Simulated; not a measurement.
Trial structure: GeH3(tBu) (intended: SMILES C[C](C)(C)[GeH3]), every atom displaced at random, sigma 0.20 A.

```xyz
17

Ge     0.9335     1.6171     0.3245
C      0.3954    -0.0497    -0.1683
C     -0.0663    -1.0464     1.3749
C      0.5745    -1.0202    -0.9436
C     -1.4278     0.1654    -0.5352
H      2.1793     1.4820     1.2920
H      1.0889     2.0619    -1.3253
H     -0.5775     2.6930     1.1922
H     -0.7453    -1.8128     1.1681
H      0.7722    -0.9338     2.0480
H     -0.8544    -0.0643     1.8136
H      1.6422    -0.8773    -0.0221
H      0.9014    -0.4745    -2.0792
H      0.6299    -1.9218    -0.9401
H     -1.3601     0.7320    -2.1432
H     -2.0537     0.4787    -0.0434
H     -2.0323    -1.0294    -1.0130
```
Charge 0, spin multiplicity 1.

Calculation: PBE0/def2-TZVP, restricted.

After 11 energy evaluations the energy has fallen by 381.2 kcal/mol and the intended bonds are there. Against the start: Newly counted as bonds: Ge1–H8 (2.05 → 1.54 Å), C2–C3 (1.89 → 1.53 Å), C2–C5 (1.87 → 1.53 Å), C3–H11 (1.33 → 1.09 Å), C4–H12 (1.42 → 1.09 Å), C4–H13 (1.30 → 1.09 Å), C5–H15 (1.71 → 1.09 Å), C5–H17 (1.42 → 1.10 Å). The end point (C3v): minimum.

Final geometry:
```xyz
17

Ge     0.7470     1.6660     0.2641
C     -0.0555    -0.1238    -0.0196
C     -0.2762    -0.7883     1.3356
C      0.8962    -0.9653    -0.8640
C     -1.3883     0.0397    -0.7432
H      2.0983     1.5375     0.9957
H      0.9846     2.3673    -1.0885
H     -0.1917     2.5450     1.1150
H     -0.7203    -1.7822     1.2002
H      0.6618    -0.9201     1.8823
H     -0.9554    -0.2091     1.9675
H      1.8639    -1.1023    -0.3732
H      1.0768    -0.5156    -1.8444
H      0.4693    -1.9617    -1.0330
H     -1.2655     0.5144    -1.7208
H     -2.0955     0.6401    -0.1640
H     -1.8495    -0.9417    -0.9098
```

The multiplicity was held at 1; other spin states were not compared, and one may lie lower. Bonds are judged by distance (1.2 times the sum of covalent radii, 1.32 for bridging hydrogen, 1.5 where pieces are held stiffly; atoms across a flat four-ring of two O, N, S or halogen bridges, and doubly bridged s-block atoms, are not joined).
